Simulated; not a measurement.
Species: WO, charge 0, triplet. WO (SMILES [O]=[W], triplet).
B3LYP-D3(BJ)/def2-TZVP minimum from the program:
```
W
O 1 1.6611
```
Charge 0, spin multiplicity 3.

Total energies in def2-TZVPP, 12 correlated electrons, 5 frozen orbitals. UHF or UKS for unpaired electrons; spin-orbit terms are left out. Cores are frozen in correlated methods (noble-gas shells, and filled d and f shells in the p block). Past Kr the def2 sets carry scalar-relativistic core potentials. The UHF reference of OW ([O]=[W], triplet) is spin-contaminated (<S^2> up to 0.50 over the pure value in the sets run). The determinant of OW ([O]=[W], triplet) is a minimum of the SCF energy.

```csv
method,program,energy (Eh),minus CCSDT(Q) (mEh)
HF,unnamed code,-141.25084,424.92
MP2,unnamed code,-141.64846,27.30
CCSD,unnamed code,-141.64499,30.76
CCSD(T),unnamed code,-141.67292,2.83
CCSDT(Q),unnamed code,-141.67576,0.00
```

Rough core times of the program's runs on a shared machine: CCSD(T) 30 s, CCSDT(Q) 10 min.
